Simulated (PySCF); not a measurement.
Constitutional and geometric isomers with formula C2H2ClF. Isolated molecules, 0 K electronic values unless said otherwise. Strings in code marks are SMILES.

The T1 excitation (TDA) from two functionals at the same geometries (PBE0-D4/def2-TZVP), both in PySCF: PBE-D3(BJ)/def2-TZVP and B3LYP-D3(BJ)/def2-TZVP. B3LYP has the VWN-RPA correlation part, as in Gaussian. Excitations are Tamm–Dancoff values on a coarser integration grid. The basis has no diffuse functions, so Rydberg states are missing or too high.

```tsv
species	B3LYP-D3(BJ)/def2-TZVP (eV)
`FC(Cl)=C`	4.38
`F/C=C/Cl`	4.16
`F/C=C\Cl`	4.30
```

Question: What does PBE-D3(BJ)/def2-TZVP give for each?

Answer: 
- `FC(Cl)=C`: 4.41
- `F/C=C/Cl`: 4.15
- `F/C=C\Cl`: 4.30
Over these rows, drawn at random from the members with no instability flagged (it was tested for open shells, ions and some series alone), PBE minus B3LYP-D3(BJ): mean +0.01 eV, from -0.01 eV to +0.03 eV.
